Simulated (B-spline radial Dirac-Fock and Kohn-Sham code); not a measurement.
**Form factor and incoherent scattering function of Mn¹³⁺**

System: the Mn¹³⁺ ion, configuration 1s2 2s2 2p6 3s2.

Input of the calculation (task.json; shells as n, l, electrons):

```json
{"items": [{
  "Z": 25,
  "q": 13,
  "cfg": [[1, 0, 2], [2, 0, 2], [2, 1, 6], [3, 0, 2]],
  "A": 55,
  "rrms": 3.7057,
  "do": ["scatter"],
  "s": [0.0, 0.07, 0.09, 0.11, 0.13, 0.16, 0.19, 0.23, 0.28, 0.34, 0.41, 0.49, 0.59, 0.72, 0.87, 1.05, 1.27, 1.54, 1.86, 2.25, 2.72, 3.28, 3.97],
  "pz": [0, 0.1, 0.2, 0.3, 0.4, 0.5, 0.6, 0.8, 1.0, 1.2, 1.4, 1.6, 1.8, 2.0, 2.5, 3.0, 4.0, 5.0, 7.0, 10.0, 15.0, 20.0, 30.0, 40.0, 60.0, 100.0],
  "hv_scatter": [2000, 5000, 17479.3, 20000, 30000, 200000, 500000, 1000000]
}]}
```

Command: `python xray_run.py task.json out`

The computed values come from an atomic code on a B-spline grid: configuration-average Dirac-Fock orbitals. f₀ is the Fourier transform of the spherical electron density, S the Waller-Hartree incoherent function, and s = sin θ/λ. The electron scattering factor follows from the Mott-Bethe formula f_e = 0.023934 Å⁻¹·(Z − f₀)/s².

```csv
s (Å⁻¹),f₀,S,f_e (Å)
0,12.000,0.000,–
0.07,11.935,0.109,63.815
0.09,11.893,0.178,38.728
0.11,11.841,0.262,26.028
0.13,11.780,0.361,18.722
0.16,11.671,0.532,12.462
0.19,11.542,0.726,8.923
0.23,11.344,1.011,6.179
0.28,11.059,1.393,4.256
0.34,10.675,1.858,2.966
0.41,10.191,2.375,2.109
0.49,9.618,2.908,1.533
0.59,8.911,3.488,1.106
0.72,8.059,4.158,0.782
0.87,7.191,4.898,0.563
1.05,6.286,5.765,0.406
1.27,5.309,6.743,0.292
1.54,4.251,7.765,0.209
1.86,3.229,8.712,0.151
2.25,2.356,9.517,0.107
2.72,1.751,10.125,0.075
3.28,1.398,10.579,0.053
3.97,1.182,10.964,0.036
```

f₀ starts at the number of electrons, 12, and has fallen to half at s ≈ 1.11 Å⁻¹. The sum of ⟨r²⟩ over the electrons is 1.807 bohr². For an ion f_e diverges as s goes to zero, because of the net charge.
